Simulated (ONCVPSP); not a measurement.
protactinium (Pa): ONCV pseudisation with LDA (Perdew-Zunger), fully relativistic reference atom.

- Element: Pa
- Generator: ONCVPSP 4.0.1
- Type: optimised norm-conserving Vanderbilt (ONCV)
- Functional: LDA (Perdew-Zunger)
- Relativity: fully relativistic
- Frozen core: [Xe] 4f14 5d10
- Valence charge: 13
- Reference configuration: 5f2 6s2 6p6 6d1 7s2
- Partial waves: 6s+7s: rc 2.50 bohr, ncon 4, nbas 8, qcut 5.8 1/bohr, 2 projectors; 6p: rc 2.10 bohr, ncon 3, nbas 7, qcut 3.2 1/bohr, 2 projectors, debl 1.9 Ha; 6d: rc 3.55 bohr, ncon 4, nbas 8, qcut 4.3 1/bohr, 1 projector; 5f: rc 2.10 bohr, ncon 4, nbas 9, qcut 9.5 1/bohr, 1 projector
- Local potential: polynomial inside 1.90 bohr (lpopt 5, dvloc0 0 Ha)
- Core correction: Teter function, fcfact 2, rcfact 1.15

Open shells are filled in proportion to 2j + 1.

Poles of the logarithmic derivatives, all-electron (AE) and pseudo (PS). s: poles at -1.5, 2.8 (AE) and -1.5, 2.5, 3.0 (PS) Ha. p3/2: poles at 0.5 (AE) and 0.5, 4.5 (PS) Ha. p1/2: poles at -0.2 (AE) and -0.2, 4.8 (PS) Ha. d5/2: poles at 0.2, 2.2 (AE) and 0.2, 1.6, 3.4 (PS) Ha. d3/2: poles at 0.1, 2.1 (AE) and 0.1, 1.7, 3.4 (PS) Ha. f7/2: poles at 0.3, 4.9 (AE) and 0.3 (PS) Ha. f5/2: poles at 0.3, 4.8 (AE) and 0.3 (PS) Ha. Test radii: s 2.53, p3/2 2.13, p1/2 2.13, d5/2 3.60, d3/2 3.60, f7/2 2.13, f5/2 2.13 bohr.

- Cutoffs needed: 31 Ha and 48 Ha (the cutoffs (Ha) at which the residual kinetic energy of the hardest occupied pseudo-wave falls to 1 and 0.1 mHa per electron)
- Ghost test: no bound ghost flagged; GHOST(+) flagged for s at 72.0 eV, p3/2 at 120.0 eV
- Configuration tests: 1 of 4 tests not solved or not reliable
- rms error of d²Exc/dni dnj: 7.75 mHa without and 6.03 mHa with the model core

Timing: the ONCVPSP run behind this needed 9.5 s on one thread (processor not recorded).
